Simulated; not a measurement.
The gradient vanishes at this geometry of [trisilane]+ (point group C2v).

```xyz
11

Si     1.5406     0.8519    -0.0101
Si     0.2488    -1.2208    -0.1355
Si    -1.7483     0.1663     0.1235
H      2.8504     0.1594    -0.1572
H      1.1491     1.6865    -1.1606
H      1.2995     1.4441     1.3182
H      0.4831    -2.1179     1.0148
H      0.3312    -1.8727    -1.4588
H     -1.8136     1.0676    -1.0414
H     -1.6602     0.8287     1.4375
H     -2.6807    -0.9932     0.0696
```
Charge +1, spin multiplicity 2.

**Question.** A frequency calculation with r2SCAN/def2-TZVP, unrestricted as run follows. What does it show?

**Answer.** First-order saddle, 79i cm⁻¹. Modes (cm⁻¹): 79i, 109, 117, 251, 314, 323, 324, 347, 490, 521, 526, 568, 750, 812, 891, 892, 907, 920, 930, 2186, 2187, 2255, 2278, 2283, 2288, 2303, 2310. The lowest imaginary mode moves mainly H5, H10, H6, H9, H4. Stepping along it and relaxing lowers the energy by 0.22 kcal/mol: the bonds are kept (that point against this one: another conformation, H–Si–Si–Si torsions 43/81/161° against 62/63/180°), and the point group is then C2 (minimum). At this point <S²> = 0.76.
